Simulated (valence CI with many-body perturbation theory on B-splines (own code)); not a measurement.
# Bh⁷⁶⁺: calculated level list

Level of theory: relativistic CI+MBPT: three valence electrons over a frozen Dirac-Fock core [Ar] 3d10, a basis of 11 s, 11 p, 10 d, 8 f, 5 g, 2 h functions for each j, with the one-electron correlation potential Σ1 (screened to all orders), the two-electron term Σ2, the three-electron term Σ3, Breit, model QED; selected single and double excitations, second order for the rest, scaled by the run's own slope (own B-spline code, finite nucleus).

The last digits are not significant, and no measured levels were compared; by estimate large intervals hold to a few tenths of a per cent, small ones and those within an open d or f shell to about a per cent.

Levels 1 to 45 of 169, with energies above the lowest level, (4s^2 4p1/2) J=1/2. "Leading %" is the weight of the configuration and term that name the level; weights of strongly mixed levels are sums over their largest components and can fall short. In the jj column 3d3/2^4 stands for four electrons in 3d with j = 3/2. Lifetimes count E1, E2, E3, M1 and M2 decay at the calculated energies, and are blank where another channel may lead or the interval is too uncertain; long ones can be off by a factor of two.

| No. | Configuration | Term | J | E (eV) | Leading % | g | Lifetime | Leading jj |
| --- | --- | --- | --- | --- | --- | --- | --- | --- |
| 1 | 4s2 4p | 2P° | 1/2 | 0.0 | 100 | 0.646 |  | 4s^2 4p1/2 (100 %) |
| 2 | 4s 4p2 | 4P | 1/2 | 196.0 | 48 | 2.030 | 8.97 ps | 4s 4p1/2^2 (100 %) |
| 3 | 4s2 4p | 2P° | 3/2 | 736.6 | 100 | 1.321 | 195 ps | 4s^2 4p3/2 (100 %) |
| 4 | 4s 4p2 | 4P | 3/2 | 907.6 | 87 | 1.613 | 4.35 ps | 4s 4p1/2 4p3/2 (100 %) |
| 5 | 4s 4p2 | 2D | 5/2 | 922.8 | 65 | 1.324 | 20.7 ps | 4s 4p1/2 4p3/2 (99 %) |
| 6 | 4s 4p2 | 2D | 3/2 | 941.5 | 55 | 1.014 | 82.9 fs | 4s 4p1/2 4p3/2 (95 %) |
| 7 | 4s 4p2 | 2P | 1/2 | 944.5 | 68 | 1.301 | 47.5 fs | 4s 4p1/2 4p3/2 (100 %) |
| 8 | 4s2 4d | 2D | 3/2 | 1024.7 | 94 | 0.797 | 36.7 fs | 4s^2 4d3/2 (94 %) |
| 9 | 4p3 | 2P° | 3/2 | 1136.4 | 46 | 1.305 | 120 fs | 4p1/2^2 4p3/2 (94 %) |
| 10 | 4s2 4d | 2D | 5/2 | 1159.6 | 99 | 1.190 | 546 fs | 4s^2 4d5/2 (99 %) |
| 11 | 4s 4p 4d | 4F° | 3/2 | 1180.9 | 75 | 0.514 | 1.14 ps | 4s 4p1/2 4d3/2 (98 %) |
| 12 | 4s 4p 4d | 4F° | 5/2 | 1195.7 | 38 | 1.008 | 8.04 ps | 4s 4p1/2 4d3/2 (99 %) |
| 13 | 4s 4p 4d | 4D° | 1/2 | 1217.7 | 53 | 0.423 | 40.1 fs | 4s 4p1/2 4d3/2 (100 %) |
| 14 | 4s 4p 4d | 2P° | 3/2 | 1222.5 | 32 | 1.233 | 32.4 fs | 4s 4p1/2 4d3/2 (96 %) |
| 15 | 4s 4p 4d | 4P° | 5/2 | 1332.4 | 38 | 1.352 | 566 fs | 4s 4p1/2 4d5/2 (100 %) |
| 16 | 4s 4p 4d | 2F° | 7/2 | 1344.6 | 41 | 1.228 | 650 fs | 4s 4p1/2 4d5/2 (99 %) |
| 17 | 4s 4p 4d | 2F° | 5/2 | 1354.3 | 50 | 1.032 | 590 fs | 4s 4p1/2 4d5/2 (99 %) |
| 18 | 4s 4p 4d | 2P° | 3/2 | 1356.7 | 40 | 1.119 | 376 fs | 4s 4p1/2 4d5/2 (98 %) |
| 19 | 4p2 4d | 2D | 3/2 | 1404.5 | 43 | 0.781 | 2.61 ps | 4p1/2^2 4d3/2 (99 %) |
| 20 | 4s2 4f | 2F° | 5/2 | 1447.9 | 99 | 0.846 | 865 fs | 4s^2 4f5/2 (99 %) |
| 21 | 4s2 4f | 2F° | 7/2 | 1492.7 | 98 | 1.133 | 1.49 ps | 4s^2 4f7/2 (98 %) |
| 22 | 4p2 4d | 2D | 5/2 | 1553.9 | 36 | 1.185 | 578 fs | 4p1/2^2 4d5/2 (97 %) |
| 23 | 4s 4p 4f | 4G | 5/2 | 1618.5 | 66 | 0.703 | 743 fs | 4s 4p1/2 4f5/2 (99 %) |
| 24 | 4s 4p 4f | 4G | 7/2 | 1631.4 | 37 | 0.989 | 815 fs | 4s 4p1/2 4f5/2 (99 %) |
| 25 | 4s 4p 4f | 2D | 5/2 | 1637.4 | 27 | 1.092 | 618 fs | 4s 4p1/2 4f5/2 (88 %) |
| 26 | 4s 4p 4f | 4F | 3/2 | 1639.3 | 46 | 0.656 | 548 fs | 4s 4p1/2 4f5/2 (98 %) |
| 27 | 4s 4p2 | 4P | 5/2 | 1654.0 | 57 | 1.406 | 206 fs | 4s 4p3/2^2 (89 %) |
| 28 | 4s 4p 4f | 4D | 7/2 | 1666.4 | 39 | 1.220 | 1.62 ps | 4s 4p1/2 4f7/2 (100 %) |
| 29 | 4s 4p 4f | 2G | 9/2 | 1679.4 | 41 | 1.176 | 1.75 ps | 4s 4p1/2 4f7/2 (100 %) |
| 30 | 4s 4p2 | 2S | 1/2 | 1680.3 | 67 | 1.960 | 66.3 fs | 4s 4p3/2^2 (100 %) |
| 31 | 4s 4p 4f | 2G | 7/2 | 1683.5 | 44 | 1.050 | 1.49 ps | 4s 4p1/2 4f7/2 (99 %) |
| 32 | 4s 4p2 | 2P | 3/2 | 1685.8 | 57 | 1.182 | 32.5 fs | 4s 4p3/2^2 (98 %) |
| 33 | 4s 4p 4f | 2D | 5/2 | 1686.2 | 42 | 1.066 | 1.17 ps | 4s 4p1/2 4f7/2 (96 %) |
| 34 | 4p2 4f | 2F° | 5/2 | 1838.8 | 40 | 0.853 | 483 fs | 4p1/2^2 4f5/2 (97 %) |
| 35 | 4p3 | 4S° | 3/2 | 1865.0 | 54 | 1.447 | 35.8 fs | 4p1/2 4p3/2^2 (98 %) |
| 36 | 4p3 | 2D° | 5/2 | 1867.9 | 89 | 1.171 | 53.8 fs | 4p1/2 4p3/2^2 (89 %) |
| 37 | 4p3 | 2P° | 1/2 | 1881.0 | 94 | 0.654 | 44.1 fs | 4p1/2 4p3/2^2 (94 %) |
| 38 | 4p2 4f | 2F° | 7/2 | 1887.6 | 38 | 1.132 | 1.20 ps | 4p1/2^2 4f7/2 (100 %) |
| 39 | 4s 4p 4d | 4D° | 3/2 | 1932.1 | 45 | 1.266 | 48.9 fs | 4s 4p3/2 4d3/2 (100 %) |
| 40 | 4s 4p 4d | 4P° | 1/2 | 1932.5 | 82 | 2.195 | 55.2 fs | 4s 4p3/2 4d3/2 (99 %) |
| 41 | 4s 4p 4d | 4D° | 5/2 | 1933.4 | 42 | 1.217 | 41.5 fs | 4s 4p3/2 4d3/2 (95 %) |
| 42 | 4s 4p 4d | 2F° | 7/2 | 1939.9 | 45 | 1.205 | 54.7 fs | 4s 4p3/2 4d3/2 (98 %) |
| 43 | 4s 4p 4d | 2D° | 3/2 | 1960.4 | 59 | 0.981 | 25.5 fs | 4s 4p3/2 4d3/2 (97 %) |
| 44 | 4s 4p 4d | 2F° | 5/2 | 1966.9 | 64 | 0.954 | 22.5 fs | 4s 4p3/2 4d3/2 (97 %) |
| 45 | 4s 4p 4d | 2P° | 1/2 | 1969.6 | 69 | 0.582 | 22.1 fs | 4s 4p3/2 4d3/2 (95 %) |

The ionisation energy to 4s2 1S_0 of the next ion comes out as 6759.6 eV (NIST: 6760 ± 110 eV (theoretical)). All 169 levels together are meant to be complete up to 2825.3 eV.

The calculation behind this needed 2.6 min of wall time on one thread of Arm Neoverse N1. The host was shared with other jobs.
